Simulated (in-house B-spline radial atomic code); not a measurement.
Checks on a self-consistent run for the dubnium ion Db⁷⁺, [Xe] 4f14 5d10 5f12 6s2 6p5 10s1. Method: Dirac-Hartree-Fock, average of configuration, Fermi nucleus of rms radius 5.95995 fm. Calculated with an all-electron radial atomic-structure program (B-spline basis).

```
orbital       q       ε (Eh)     <1/r>         <r²>  small-component weight
  1s1/2       2  -5959.09144   159.103  0.000175786                 0.17484
  2s1/2       2  -1185.55068   41.6485   0.00252676                0.042428
  2p1/2       2  -1148.56337   41.7858   0.00167872                0.042774
  2p3/2       4   -870.09300    26.599    0.0028279                0.033829
  3s1/2       2   -318.33858   14.8417    0.0165006                0.014827
  3p1/2       2   -301.20088   14.7818    0.0145967                0.014832
  3p3/2       4   -234.33947   10.7556    0.0205567                0.012209
  3d3/2       4   -208.09956   10.6362    0.0152046                0.012064
  3d5/2       6   -195.87170    9.9535    0.0167464                0.011468
  4s1/2       2    -92.30351    6.3378    0.0746753               0.0056286
  4p1/2       2    -84.17496   6.23619    0.0732375               0.0055371
  4p3/2       4    -65.43358   4.89549    0.0973791               0.0045853
  4d3/2       4    -52.77703    4.7175    0.0938218               0.0043454
  4d5/2       6    -49.54110   4.47564     0.101026               0.0041225
  5s1/2       2    -26.03396   2.87128     0.301149               0.0019807
  5p1/2       2    -22.49138    2.7588     0.318378               0.0018727
  5p3/2       4    -17.45557   2.25559     0.419713                0.001511
  4f5/2       6    -32.89446   4.23727    0.0891745               0.0037505
  4f7/2       8    -31.98193   4.14708     0.092409                0.003658
  5d3/2       4    -12.20152   2.04603      0.49007               0.0012866
  5d5/2       6    -11.44302   1.94905     0.528818               0.0012035
  5f5/2  5.1429     -5.38554   1.56252     0.796744                0.000815
  5f7/2  6.8571     -5.24920   1.52537     0.831425              0.00078347
  6s1/2       2     -7.43832   1.27491      1.29348              0.00056758
  6p1/2  1.6667     -6.16269   1.18613      1.47416              0.00050625
  6p3/2  3.3333     -5.06828  0.981792      1.97308              0.00038198
 10s1/2       1     -0.77407  0.174811      67.5474              3.0515e-05
```

Electron-electron repulsion V_ee = 13464.7425 hartree.

(1) What total energy follows from the eigenvalues?

(2) Does the Dirac virial theorem hold?

(3) What diamagnetic shielding (Lamb formula) and susceptibility (Langevin formula) do the radii give?

Answers

(1) The eigenvalues count the repulsion twice, so E = Σqε - V_ee = -26217.961 - 13464.743 = -39682.704 hartree; the run printed -39682.704.

(2) For a point nucleus E = -2c²Σq·w, with w the small-component weight. Here Σq·w = 1.0541 and c = 137.0360, so the ratio E/(-2c²Σq·w) is 1.002321; the finite nucleus accounts for the departure from 1.

(3) σ = (α²/3)Σq<1/r> = 1011.69/(3·137.036²) = 17958 ppm, and χ = -0.79199×10⁻⁶·Σq<r²> = -79.42×10⁻⁶ cm³/mol with Σq<r²> = 100.28 bohr². Both are non-relativistic formulas without the paramagnetism of open shells; for so heavy an element the full relativistic shielding is larger by tens of per cent and can be twice as large.

Run time: the run behind this needed 2.1 s on one thread (processor not recorded).
